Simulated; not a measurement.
Results of a calculation; reference values are marked as such.
Neutral radon, configuration [Xe] 4f14 5d10 6p6 6d2 (not the ground configuration). Code: a radial shooting solver on a logarithmic mesh with Libxc functionals. Model: Dirac Kohn-Sham, PBEsol, spin-unpolarised, spherical densities, finite nucleus; open shells are shared between the two j in proportion to 2j + 1; Fermi nuclear charge, rms radius 5.6915 fm.

Spin-orbit splittings of the eigenvalues, e(l+1/2) - e(l-1/2), with zeta = 2 splitting/(2l+1) and mean radii in bohr:

shell  occ.  splitting (eV)  zeta (eV)  <r> j=l-1/2  <r> j=l+1/2
2p        6            2749       1833      0.05103      0.06046
3p        6           621.7      414.4       0.1533       0.1704
3d       10           130.2      52.09       0.1475       0.1526
4p        6           156.4      104.2       0.3564       0.3916
4d       10               ?          ?       0.3924       0.4034
4f       14           7.044      2.012       0.4044       0.4101
5p        6           32.84      21.90       0.8105       0.8940
5d       10           4.495      1.798        1.050        1.083
6p        6           4.439      2.959        2.075        2.342
6d        2          0.1786    0.07146        4.604        4.917

Estimate the 4d splitting.

Answer. 29.14 eV (zeta = 11.66 eV).

The run behind this took 0.24 s of wall time on one thread (processor not recorded).
